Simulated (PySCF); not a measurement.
CH5ClF2Si2. Atoms are numbered in the order given.

```xyz
11

C     -2.1354    -0.5676    -0.0388
Si    -0.7924     0.7016     0.1122
F     -0.6055     1.1109     1.6747
F     -1.2187     2.0675    -0.6633
Si     1.2850    -0.0191    -0.6932
Cl     1.5203    -1.9386     0.1119
H     -1.8042    -1.5145     0.4158
H     -3.0530    -0.2323     0.4707
H     -2.3725    -0.7580    -1.0977
H      2.4188     0.8351    -0.2489
H      1.2993    -0.1292    -2.1782
```

Geometry optimised at B3LYP-D3(BJ)/def2-SVP. This is a generated structure with no PubChem entry under its InChIKey; it may be hypothetical. The values are those of a single conformer.

Calculation: PBE0/def2-TZVP (PySCF).

ESP charges are fitted to the potential on shells at 1.4 to 2.0 van der Waals radii. Atomic charges (e):

| atom | IAO | Mulliken | Löwdin | ESP fit | meta-Löwdin |
|---|---|---|---|---|---|
| C1 | -0.78 | -0.51 | -0.44 | -0.81 | -0.64 |
| Si2 | 1.38 | 0.74 | -0.03 | 0.90 | 1.24 |
| F3 | -0.53 | -0.32 | 0.00 | -0.31 | -0.50 |
| F4 | -0.54 | -0.32 | 0.00 | -0.31 | -0.50 |
| Si5 | ___ | 0.18 | -0.08 | -0.09 | 0.39 |
| Cl6 | -0.33 | -0.25 | 0.18 | -0.11 | -0.30 |
| H7 | ___ | 0.16 | 0.14 | 0.20 | 0.15 |
| H8 | ___ | 0.16 | 0.14 | 0.24 | 0.15 |
| H9 | ___ | 0.15 | 0.14 | 0.21 | 0.15 |
| H10 | ___ | 0.01 | -0.02 | 0.05 | -0.06 |
| H11 | ___ | 0.00 | -0.03 | 0.03 | -0.07 |

Q: Some entries are withheld; supply them. (An estimate is asked for; the answer gives what the named calculation found.)

A: 
- Si5, IAO: 0.47
- H7, IAO: 0.18
- H8, IAO: 0.18
- H9, IAO: 0.17
- H10, IAO: -0.09
- H11, IAO: -0.10

Q: Give the Mayer and Wiberg (Löwdin basis) orders of the bonds. (Estimate from the structure and the level; the computed values follow.)

A: 
```json
[
 {"bond": "C1–Si2", "Mayer": "1.02", "Wiberg": "1.23"},
 {"bond": "Si2–F3", "Mayer": "1.09", "Wiberg": "1.67"},
 {"bond": "Si2–F4", "Mayer": "1.09", "Wiberg": "1.67"},
 {"bond": "Si2–Si5", "Mayer": "0.92", "Wiberg": "1.03"},
 {"bond": "Si5–Cl6", "Mayer": "1.11", "Wiberg": "1.78"},
 {"bond": "C1–H7", "Mayer": "0.93", "Wiberg": "0.89"},
 {"bond": "C1–H8", "Mayer": "0.94", "Wiberg": "0.89"},
 {"bond": "C1–H9", "Mayer": "0.94", "Wiberg": "0.89"},
 {"bond": "Si5–H10", "Mayer": "0.93", "Wiberg": "0.95"},
 {"bond": "Si5–H11", "Mayer": "0.93", "Wiberg": "0.95"}
]
```
